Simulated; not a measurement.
Es24+, 75 electrons, occupied as [Xe] 4f14 5d7 (the NIST ground configuration).

All-electron calculation, Dirac Kohn-Sham, relativistic LDA (MacDonald-Vosko exchange, VWN5 correlation), spin-unpolarised, spherical densities, finite nucleus; open shells fill j = l - 1/2 first; Fermi nuclear charge, rms radius 5.85 fm (estimated from 0.836 A^(1/3) + 0.57 fm). Program: a radial shooting solver on a logarithmic mesh with Libxc functionals.

Energy parts (hartree):
| part | energy |
|---|---|
| total | -33653.9269 |
| kinetic | 42832.3700 |
| electron-nucleus | -86794.6224 |
| Hartree | 10726.9261 |
| exchange-correlation | -418.6005 |

Orbitals (lengths in bohr, moments of r in powers of bohr; <r^-3> diverges for s and p1/2):
orbital	occ.	eigenvalue (hartree)	<r^-3>
1s1/2	2	-5073.125	-
2s1/2	2	-993.4959	-
2p1/2	2	-962.7210	-
2p3/2	4	-762.2865	45750
3s1/2	2	-272.9934	-
3p1/2	2	-258.6474	-
3p3/2	4	-211.4636	11740
3d3/2	4	-188.8687	2113
3d5/2	6	-179.6617	1555
4s1/2	2	-88.04020	-
4p1/2	2	-81.36056	-
4p3/2	4	-68.48167	3261
4d3/2	4	-57.89870	561.7
4d5/2	6	-55.57074	401.4
4f5/2	6	-41.59188	104.7
4f7/2	8	-40.93876	97.09
5s1/2	2	-35.63644	-
5p1/2	2	-32.79459	-
5p3/2	4	-29.09700	956.3
5d3/2	4	-24.75217	153.3
5d5/2	3	-24.12141	110.1

The highest occupied level is 5d5/2 at -656.38 eV. Summed over all electrons, <r^2> = 10.81 bohr^2, which gives a Langevin (diamagnetic) susceptibility term of -8.56 x 10^-6 cm^3/mol. The density falls to 0.001 e/bohr^3 at r = 1.61 bohr. The electron density at the nucleus is 1.098e+07 e/bohr^3. For comparison, the ionisation energy in NIST's Atomic Spectra Database is 672 eV (theoretical). In exact Kohn-Sham theory the highest level is minus the ionisation energy, but local and semilocal functionals leave it too shallow, through self-interaction and a potential that decays too fast; potentials with the right tail come closer.

Beside tabulated values, note that spin-unpolarised runs miss the spin-polarisation part of the exchange energy of open shells.

Timing: the calculation behind this took 0.16 s of wall time on one thread (processor not recorded).
